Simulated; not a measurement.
All-electron atom: Ra4+ in [Hg] 6p4.

All-electron calculation, scalar-relativistic Kohn-Sham, r2SCAN, spin-polarised, spherical densities, finite nucleus; open shells are filled with parallel spins first (spin-orbit coupling, left out, can overturn this in heavy ions); meta-GGA in the generalised Kohn-Sham scheme; Fermi nuclear charge, rms radius 5.7211 fm. Program: a radial shooting solver on a logarithmic mesh with Libxc functionals.

Energy parts (hartree):
part                       energy
total                 -24962.5264
kinetic                28830.4524
electron-nucleus      -62640.9617
Hartree                 9283.5708
exchange-correlation    -435.5879

Orbitals (lengths in bohr, moments of r in powers of bohr; <r^-3> diverges for s and p1/2):
| orbital | occ. | eigenvalue (hartree) | <r^-3> | <r> | <1/r> |
|---|---|---|---|---|---|
| 1s up | 1 | -3832.219 | - | 0.01457 | 113.5 |
| 1s down | 1 | -3832.215 | - | 0.01457 | 113.5 |
| 2s up | 1 | -706.6971 | - | 0.06119 | 26.74 |
| 2s down | 1 | -706.6964 | - | 0.06119 | 26.74 |
| 2p up | 3 | -595.8321 | 39430 | 0.05640 | 22.83 |
| 2p down | 3 | -595.8297 | 39430 | 0.05640 | 22.83 |
| 3s up | 1 | -176.8517 | - | 0.1577 | 9.898 |
| 3s down | 1 | -176.8503 | - | 0.1577 | 9.898 |
| 3p up | 3 | -145.5837 | 9420 | 0.1610 | 8.782 |
| 3p down | 3 | -145.5819 | 9420 | 0.1610 | 8.782 |
| 3d up | 5 | -116.4601 | 1084 | 0.1463 | 8.179 |
| 3d down | 5 | -116.4582 | 1084 | 0.1463 | 8.179 |
| 4s up | 1 | -44.73401 | - | 0.3438 | 4.292 |
| 4s down | 1 | -44.73030 | - | 0.3438 | 4.292 |
| 4p up | 3 | -34.46255 | 2411 | 0.3683 | 3.819 |
| 4p down | 3 | -34.45885 | 2411 | 0.3683 | 3.819 |
| 4d up | 5 | -23.41706 | 250.5 | 0.3840 | 3.444 |
| 4d down | 5 | -23.41283 | 250.6 | 0.3840 | 3.445 |
| 4f up | 7 | -11.50008 | 54.24 | 0.3878 | 3.085 |
| 4f down | 7 | -11.49540 | 54.26 | 0.3877 | 3.086 |
| 5s up | 1 | -10.42716 | - | 0.7332 | 1.884 |
| 5s down | 1 | -10.41674 | - | 0.7336 | 1.883 |
| 5p up | 3 | -7.36058 | 523.6 | 0.8255 | 1.632 |
| 5p down | 3 | -7.35357 | 522.6 | 0.8255 | 1.631 |
| 5d up | 5 | -3.95975 | 42.54 | 0.9926 | 1.326 |
| 5d down | 5 | -3.94798 | 42.78 | 0.9881 | 1.330 |
| 6s up | 1 | -2.63470 | - | 1.636 | 0.7972 |
| 6s down | 1 | -2.55414 | - | 1.623 | 0.8075 |
| 6p up | 3 | -1.88433 | 90.48 | 1.931 | 0.6638 |
| 6p down | 1 | -1.79396 | 91.21 | 1.936 | 0.6641 |

The highest occupied level is 6p down at -48.816 eV. For comparison, the ionisation energy in NIST's Atomic Spectra Database is 53 eV (theoretical). In exact Kohn-Sham theory the highest level is minus the ionisation energy, but local and semilocal functionals leave it too shallow, through self-interaction and a potential that decays too fast; potentials with the right tail come closer. The density falls to 0.001 e/bohr^3 at r = 3.54 bohr. The electron density at the nucleus is 4.846e+06 e/bohr^3 (large components only).

Cost: the run behind this took 0.23 s of wall time on one thread (processor not recorded).
